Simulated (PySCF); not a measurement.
Constitutional and geometric isomers with formula C2H5NSi. All species are isolated molecules in the gas phase. One relaxed conformer stands for each flexible species; it need not be the lowest. Strings in code marks are SMILES.

Computed with B3LYP-D3(BJ)/def2-TZVP (PySCF). B3LYP has the VWN-RPA correlation part, as in Gaussian. Excitations are Tamm–Dancoff values on a coarser integration grid. The basis has no diffuse functions, so Rydberg states are missing or too high.

```json
[
 {"species": "`C#CN[SiH3]`", "HOMO–LUMO gap (eV)": "6.12", "S1–T1 gap (TDA) (eV)": "0.23", "LUMO (eV)": "-0.19", "S1 oscillator strength": "0.000"},
 {"species": "`N#CC[SiH3]`", "HOMO–LUMO gap (eV)": "8.46", "S1–T1 gap (TDA) (eV)": "1.13", "LUMO (eV)": "-0.26", "S1 oscillator strength": "___"},
 {"species": "`[SiH2]=CN=C` (C–N–C–Si torsion 180°)", "HOMO–LUMO gap (eV)": "3.99", "S1–T1 gap (TDA) (eV)": "1.78", "LUMO (eV)": "-2.02", "S1 oscillator strength": "0.000"},
 {"species": "`[SiH2]=NC=C` (C–C–N–Si torsion 55°)", "HOMO–LUMO gap (eV)": "3.78", "S1–T1 gap (TDA) (eV)": "0.64", "LUMO (eV)": "-2.14", "S1 oscillator strength": "0.043"},
 {"species": "`[SiH3]C#CN`", "HOMO–LUMO gap (eV)": "6.43", "S1–T1 gap (TDA) (eV)": "0.32", "LUMO (eV)": "–", "S1 oscillator strength": "___"},
 {"species": "`C1=[SiH]CN1`", "HOMO–LUMO gap (eV)": "3.76", "S1–T1 gap (TDA) (eV)": "2.17", "LUMO (eV)": "___", "S1 oscillator strength": "___"},
 {"species": "`C#C[SiH2]N`", "HOMO–LUMO gap (eV)": "6.93", "S1–T1 gap (TDA) (eV)": "0.97", "LUMO (eV)": "-0.45", "S1 oscillator strength": "___"},
 {"species": "`CN=C=[SiH2]`", "HOMO–LUMO gap (eV)": "___", "S1–T1 gap (TDA) (eV)": "___", "LUMO (eV)": "-0.91", "S1 oscillator strength": "0.002"}
]
```

Task: Some entries are withheld; supply them.

Result: 
- `N#CC[SiH3]`, S1 oscillator strength: 0.002
- `[SiH3]C#CN`, S1 oscillator strength: 0.000
- `C1=[SiH]CN1`, LUMO (eV): -1.53
- `C1=[SiH]CN1`, S1 oscillator strength: 0.247
- `C#C[SiH2]N`, S1 oscillator strength: 0.000
- `CN=C=[SiH2]`, HOMO–LUMO gap (eV): 4.43
- `CN=C=[SiH2]`, S1–T1 gap (TDA) (eV): 0.47
